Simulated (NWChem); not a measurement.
```tsv
	SMILES	formula	geometry optimised at
A	O=[SiH2]	SiH2O	PBE-D3(BJ)/def2-SVP
B	[O]=[Ba]	BaO	PBE0-D3(BJ)/def2-TZVP
C	O=C1OC[Si@@H]1O	C2H4O3Si	PBE0/def2-SVP
D	[Cl][Pb][Cl]	PbCl2, singlet	PBE0/def2-SVP
```

Problem. Rank by lowest singlet excitation energy, lowest first, as NWChem gives it at PBE/def2-SVP, TDA; def2 core potentials past Kr. Flexible species stand in one conformer each, which need not be the lowest.

Solution. B (1.88 eV), D (3.25 eV), A (3.76 eV), C (4.36 eV)
